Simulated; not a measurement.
Results of a calculation; reference values are marked as such.
Sb2+, 49 electrons, occupied as [Kr] 4d10 5s2 5p1.

Code: a radial shooting solver on a logarithmic mesh with Libxc functionals. Model: Dirac Kohn-Sham, PBE, spin-unpolarised, spherical densities, finite nucleus; open shells fill j = l - 1/2 first; Fermi nuclear charge, rms radius 4.6802 fm.

Energy parts (eV):
part                       energy
total                 -176396.226
kinetic                186132.095
electron-nucleus      -427446.202
Hartree                 69546.536
exchange-correlation    -4628.654

Orbitals (lengths in bohr, moments of r in powers of bohr; <r^-3> diverges for s and p1/2; r(max) is where P^2 peaks):
orbital,occ.,eigenvalue (eV),<r^-3>,<r^2>,r(max),<r^4>,small-component weight
1s1/2,2,-30301.50,-,0.001094,0.01835,3.125e-06,3.52e-02
2s1/2,2,-4625.196,-,0.01767,0.1038,0.0005387,7.47e-03
2p1/2,2,-4328.329,-,0.01311,0.07983,0.0003462,7.49e-03
2p3/2,4,-4076.512,4596,0.01441,0.08445,0.0004096,7.14e-03
3s1/2,2,-921.5709,-,0.1248,0.3001,0.02378,2.18e-03
3p1/2,2,-800.2059,-,0.1197,0.2865,0.02294,2.12e-03
3p3/2,4,-753.7391,865.3,0.1280,0.2969,0.02615,2.02e-03
3d3/2,4,-539.4307,136.8,0.1092,0.2426,0.02198,1.91e-03
3d5/2,6,-529.7740,127.3,0.1117,0.2455,0.02291,1.88e-03
4s1/2,2,-166.9619,-,0.7073,0.7230,0.7423,5.98e-04
4p1/2,2,-125.9176,-,0.7908,0.7461,0.9630,5.37e-04
4p3/2,4,-117.3260,160.0,0.8470,0.7705,1.106,5.08e-04
4d3/2,4,-52.4063,18.15,1.221,0.8415,2.643,3.65e-04
4d5/2,6,-51.1562,16.71,1.252,0.8507,2.783,3.57e-04
5s1/2,2,-29.2921,-,4.919,1.845,36.22,9.90e-05
5p1/2,1,-20.5864,-,6.761,2.118,70.19,7.20e-05
5p3/2,0,-19.7144,16.26,7.223,2.194,79.83,6.77e-05
6s1/2,0,-9.7628,-,25.23,4.475,895.0,2.58e-05
5d3/2,0,-9.4758,1.076,16.43,3.269,421.1,3.13e-05
5d5/2,0,-9.4021,1.007,16.68,3.301,433.4,3.10e-05

The highest occupied level is 5p1/2 at -20.586 eV. Summed over all electrons, <r^2> = 37.61 bohr^2, which gives a Langevin (diamagnetic) susceptibility term of -29.8 x 10^-6 cm^3/mol. For comparison, the ionisation energy in NIST's Atomic Spectra Database is 25.324 eV (measured). In exact Kohn-Sham theory the highest level is minus the ionisation energy, but local and semilocal functionals leave it too shallow, through self-interaction and a potential that decays too fast; potentials with the right tail come closer. The density falls to 0.001 e/bohr^3 at r = 3.86 bohr.

Beside tabulated values, note that spin-unpolarised runs miss the spin-polarisation part of the exchange energy of open shells.

Cost: the calculation behind this took 0.19 s of wall time on one thread (processor not recorded).
